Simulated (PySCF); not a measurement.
**How does the HOMO–LUMO gap change from B97-2/pcSseg-2 to KT3/pcSseg-2?**

Settings: PySCF, density fitting, no solvent, no relativity; the PBE0-D3(BJ)/def2-TZVP geometry of a molecule is the same in every run. Shieldings use GIAOs. B97-2: 21 % exact exchange; KT3: no exact exchange.

HOMO–LUMO gap (eV):

| molecule | B97-2/pcSseg-2 | KT3/pcSseg-2 |
| --- | --- | --- |
| N#Cc1cccc(O)c1 | 5.37 | 3.84 |
| N#COc1ccccc1 | 6.31 | 4.71 |
| c1ccn2ccnc2c1 | 4.85 | 3.41 |
| Fc1cccc(Cl)n1 | 5.96 | 4.37 |
| c1ccc2[nH]ncc2c1 | 5.33 | ? |
| N#Cc1ccccc1O | 5.36 | 3.83 |
| Fc1cccnc1Cl | 5.91 | 4.33 |

What should KT3/pcSseg-2 give for `c1ccc2[nH]ncc2c1`?

The functional change moves the other 6 molecules by -1.55 eV on average (standard deviation 0.06), which puts `c1ccc2[nH]ncc2c1` at 5.33 − 1.55 = 3.78 eV. A straight line through the pairs, y = 0.891x − 0.93, gives 3.82 eV. The run gave 3.85 eV: the mean change misses by 0.07, the line by 0.03 eV.

Which of the two rules would one have trusted beforehand?

Leaving out each listed molecule in turn and predicting it from the rest, the mean change misses by 0.054 eV on average and the line by 0.024; so the fitted line, and for `c1ccc2[nH]ncc2c1` it was the closer one.

How even is the effect, and which conclusions about the order would change?

Among the 6 molecules with both values given it runs from -1.60 eV for `N#COc1ccccc1` to -1.44 eV for `c1ccn2ccnc2c1`; `c1ccc2[nH]ncc2c1` moves by -1.48 eV, inside this range. The change is of one sign for all of them. No pair among the 6 changes order.

Neither level serves as a reference here, and other classes of molecule may behave otherwise.

Wall time of the runs with 11 to 15 atoms in the input: B97-2/pcSseg-2 NMR shielding (7 runs), 30 s to 2 min each; KT3/pcSseg-2 NMR shielding (7 runs), 43 s to 2.8 min each. They ran on 1 to 2 threads of various AMD EPYC and Intel Xeon processors. This isn't a like-for-like benchmark. The hosts were shared with other jobs, which can slow a run.
